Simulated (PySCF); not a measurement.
A series of related molecules.

All values: PBE0/pcSseg-1 (PySCF) at GFN2-xTB geometries, gas phase, one conformer each.

Question: Rank by dipole moment, lowest first.
A. `[CH:1]#[C:2][SiH2:3][CH2:4][SiH2:5][F:6]` with C2–Si3–C4–Si5 -64°, Si3–C4–Si5–F6 -56°
B. `[CH:1]#[C:2][SiH2:3][CH2:4][SiH:5]([F:6])[F:7]` with C2–Si3–C4–Si5 -62°, Si3–C4–Si5–F6 -169°
C. `[CH:1]#[C:2][SiH2:3][CH2:4][Si@@H:5]([F:6])[CH2:7][SiH3:8]` with C2–Si3–C4–Si5 -71°, Si3–C4–Si5–F6 -67°, C4–Si5–C7–Si8 -175°
D. `[CH:1]#[C:2][SiH2:3][CH2:4][Si@@H:5]([F:6])[CH:7]([F:8])[F:9]` with C2–Si3–C4–Si5 -61°, Si3–C4–Si5–F6 -176°, C4–Si5–C7–F8 -24°

Answer: D (1.62 D), A (2.02 D), C (2.21 D), B (2.57 D).

Question: Rank by the highest IAO charge on any atom, highest value first.
A. `[SiH2](C[Si@H](C(F)F)F)C#C`
B. `C#C[SiH2]C[Si@@H](F)NC`
C. `C#C[SiH2]C[SiH2]F`
D. `C#C[SiH2]C[SiH](F)F`

Answer: D (+1.476 e), B (+1.306 e), A (+1.206 e), C (+1.097 e).

All values together:

```tsv
SMILES	change	formula	μ (D)	HOMO (eV)	LUMO (eV)	lowest IAO charge (e)	highest IAO charge (e)	lowest Hirshfeld charge (e)	highest Hirshfeld charge (e)
C#C[SiH2]C[SiH2]F	parent	C3H7FSi2	2.02	-8.27	-0.09	-0.855 (C)	+1.097 (Si)	-0.247 (C)	+0.427 (Si)
C#C[SiH2]C[Si@@H](F)C[SiH3]	H on Si replaced by CH2SiH3	C4H11FSi3	2.21	-8.21	-0.11	-0.851 (C)	+1.215 (Si)	-0.253 (C)	+0.438 (Si)
C#C[SiH2]C[SiH](F)F	H on Si replaced by F	C3H6F2Si2	2.57	-8.48	-0.31	-0.877 (C)	+1.476 (Si)	-0.247 (C)	+0.511 (Si)
C#C[SiH2]C[Si@@H](F)NC	H on Si replaced by NHCH3	C4H10FNSi2	2.30	-6.97	0.07	-0.863 (C)	+1.306 (Si)	-0.250 (C/N)	+0.447 (Si)
C#C[SiH2]C[Si@@H](F)Cl	H on Si replaced by Cl	C3H6ClFSi2	2.27	-8.40	-0.26	-0.861 (C)	+1.219 (Si)	-0.249 (C)	+0.432 (Si)
C#C[SiH2]C[Si@@H](F)C(F)F	H on Si replaced by CHF2	C4H7F3Si2	1.62	-8.41	-0.33	-0.849 (C)	+1.206 (Si)	-0.245 (C)	+0.436 (Si)
```

Conformers: `[CH:1]#[C:2][SiH2:3][CH2:4][SiH2:5][F:6]` with C2–Si3–C4–Si5 -64°, Si3–C4–Si5–F6 -56°; `[CH:1]#[C:2][SiH2:3][CH2:4][Si@@H:5]([F:6])[CH2:7][SiH3:8]` with C2–Si3–C4–Si5 -71°, Si3–C4–Si5–F6 -67°, C4–Si5–C7–Si8 -175°; `[CH:1]#[C:2][SiH2:3][CH2:4][SiH:5]([F:6])[F:7]` with C2–Si3–C4–Si5 -62°, Si3–C4–Si5–F6 -169°; `[CH:1]#[C:2][SiH2:3][CH2:4][Si@@H:5]([F:6])[NH:7][CH3:8]` with C2–Si3–C4–Si5 -54°, Si3–C4–Si5–F6 78°, C4–Si5–N7–C8 -170°; `[CH:1]#[C:2][SiH2:3][CH2:4][Si@@H:5]([F:6])[Cl:7]` with C2–Si3–C4–Si5 69°, Si3–C4–Si5–F6 61°; `[CH:1]#[C:2][SiH2:3][CH2:4][Si@@H:5]([F:6])[CH:7]([F:8])[F:9]` with C2–Si3–C4–Si5 -61°, Si3–C4–Si5–F6 -176°, C4–Si5–C7–F8 -24°.

Give the shifts from the parent, `C#C[SiH2]C[SiH2]F`.

| SMILES | change in μ (D) | change in HOMO (eV) | change in LUMO (eV) |
| --- | --- | --- | --- |
| C#C[SiH2]C[Si@@H](F)C[SiH3] | +0.19 | +0.06 | -0.02 |
| C#C[SiH2]C[SiH](F)F | +0.55 | -0.21 | -0.22 |
| C#C[SiH2]C[Si@@H](F)NC | +0.28 | +1.30 | +0.16 |
| C#C[SiH2]C[Si@@H](F)Cl | +0.25 | -0.13 | -0.17 |
| C#C[SiH2]C[Si@@H](F)C(F)F | -0.40 | -0.14 | -0.24 |

Timing: 6 timed runs behind this (PBE0/pcSseg-1 NMR shielding; inputs of 13 to 19 atoms) took 36 s to 2 min of wall time each (median 87 s), on one thread of Arm Neoverse N1 or Intel Xeon at 2.5 GHz. The hosts were shared with other jobs.
